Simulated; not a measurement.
Results of a calculation; reference values are marked as such.
Th+, configuration [Rn] 6d1 7s1.5 7d0.5 (fractional occupations, a model configuration). Code: a radial shooting solver on a logarithmic mesh with Libxc functionals. Model: Dirac Kohn-Sham, PBE, spin-unpolarised, spherical densities, point nucleus; open shells are shared between the two j in proportion to 2j + 1.

Spin-orbit splittings of the eigenvalues, e(l+1/2) - e(l-1/2), with zeta = 2 splitting/(2l+1) and mean radii in bohr:

[
 {"shell": "2p", "occ.": "6", "splitting (eV)": "3435", "zeta (eV)": "2290", "<r> j=l-1/2": "0.04745", "<r> j=l+1/2": "0.05741"},
 {"shell": "3p", "occ.": "6", "splitting (eV)": "786.8", "zeta (eV)": "524.5", "<r> j=l-1/2": "0.1430", "<r> j=l+1/2": "0.1610"},
 {"shell": "3d", "occ.": "10", "splitting (eV)": "161.3", "zeta (eV)": "64.54", "<r> j=l-1/2": "0.1390", "<r> j=l+1/2": "0.1443"},
 {"shell": "4p", "occ.": "6", "splitting (eV)": "202.8", "zeta (eV)": "135.2", "<r> j=l-1/2": "0.3303", "<r> j=l+1/2": "0.3663"},
 {"shell": "4d", "occ.": "10", "splitting (eV)": "37.48", "zeta (eV)": "14.99", "<r> j=l-1/2": "0.3643", "<r> j=l+1/2": "0.3753"},
 {"shell": "4f", "occ.": "14", "splitting (eV)": "9.554", "zeta (eV)": "2.730", "<r> j=l-1/2": "0.3676", "<r> j=l+1/2": "0.3731"},
 {"shell": "5p", "occ.": "6", "splitting (eV)": "46.44", "zeta (eV)": "30.96", "<r> j=l-1/2": "0.7288", "<r> j=l+1/2": "0.8077"},
 {"shell": "5d", "occ.": "10", "splitting (eV)": "6.834", "zeta (eV)": "2.734", "<r> j=l-1/2": "0.9135", "<r> j=l+1/2": "0.9418"},
 {"shell": "6p", "occ.": "6", "splitting (eV)": "7.975", "zeta (eV)": "5.317", "<r> j=l-1/2": "1.709", "<r> j=l+1/2": "1.922"},
 {"shell": "6d", "occ.": "1", "splitting (eV)": "0.6633", "zeta (eV)": "0.2653", "<r> j=l-1/2": "2.735", "<r> j=l+1/2": "2.841"},
 {"shell": "7d", "occ.": "0.5", "splitting (eV)": "0.08035", "zeta (eV)": "0.03214", "<r> j=l-1/2": "7.826", "<r> j=l+1/2": "8.020"}
]

The calculation behind this took 0.23 s on one thread (processor not recorded).
